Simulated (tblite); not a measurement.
C₂H₃ClF₂O₂S.
SMILES with atom numbers: `[O:1]=[S:2](=[O:3])([Cl:4])[C@@H:5]([F:6])[CH2:7][F:8]` (hydrogens: H9 on C5; H10, H11 on C7)

A start from a force field or distance geometry was refined with GFN2-xTB geometry optimisation, gas phase (tblite). Values at the start:

```
 coordinate    start
      O1=S2  1.513 Å
      S2=O3  1.519 Å
     S2–Cl4  2.067 Å
      S2–C5  1.759 Å
      C5–F6  1.379 Å
      C5–C7  1.525 Å
      C5–H9  1.104 Å
      C7–F8  1.396 Å
     C7–H10  1.106 Å
     C7–H11  1.132 Å
   O1–S2–O3   105.8°
  O1–S2–Cl4   111.4°
   S2–C5–F6   111.9°
   S2–C5–C7   106.4°
  O3–S2–Cl4   111.6°
  Cl4–S2–C5   110.0°
   C5–C7–F8   105.7°
   F6–C5–C7   108.4°
O1–S2–C5–F6     -55°
S2–C5–C7–F8      61°
```

How do these coordinates change at the GFN2-xTB level?

| coordinate | GFN2-xTB (Å or °) | change |
| --- | --- | --- |
| S2–C5 | 1.860 | +0.101 |
| S2=O3 | 1.420 | -0.099 |
| O1=S2 | 1.421 | -0.092 |
| S2–Cl4 | 2.020 | -0.047 |
| C7–H11 | 1.096 | -0.036 |
| C7–F8 | 1.363 | -0.033 |
| C5–F6 | 1.349 | -0.030 |
| C5–H9 | 1.091 | -0.013 |
| C5–C7 | 1.513 | -0.012 |
| C7–H10 | 1.096 | -0.010 |
| O1–S2–O3 | 120.7 | +14.9 |
| Cl4–S2–C5 | 101.0 | -9.0 |
| O3–S2–Cl4 | 106.9 | -4.7 |
| S2–C5–F6 | 107.3 | -4.6 |
| O1–S2–Cl4 | 107.6 | -3.8 |
| F6–C5–C7 | 111.5 | +3.1 |
| S2–C5–C7 | 104.4 | -2.0 |
| C5–C7–F8 | 107.5 | +1.8 |
| O1–S2–C5–F6 | -73 | -18 |
| S2–C5–C7–F8 | 50 | -11 |

The energy falls by 25.3 kcal/mol over 80 L-BFGS steps, the largest force on an atom goes from 7.45 to 0.008 eV/Å, and the atoms move by 0.353 Å rms after alignment. The bond that changes most is S2–C5 (sulfonyl sulfur to sp3 C–F carbon), which lengthens by 0.101 Å. Bonds longer at the end by more than 0.005 Å: 1 of 10; shorter: 9. Among the dihedrals that turn most is O3–S2–C5–F6, from -170° to 152°. Rotational constants go from 2163, 1142, 941.7 to 2311, 1240, 976.2 MHz.

On one thread of an Arm Neoverse V2, no GPU, on a shared host, this took 0.44 s wall.

Its GFN2-xTB frequencies are all real (lowest 46 cm⁻¹). One conformer, not necessarily the lowest. 3 starts were optimised and ended at 0.00, 0.76 and 1.60 kcal/mol (GFN2-xTB); the lowest of these is shown.

These are computed values.
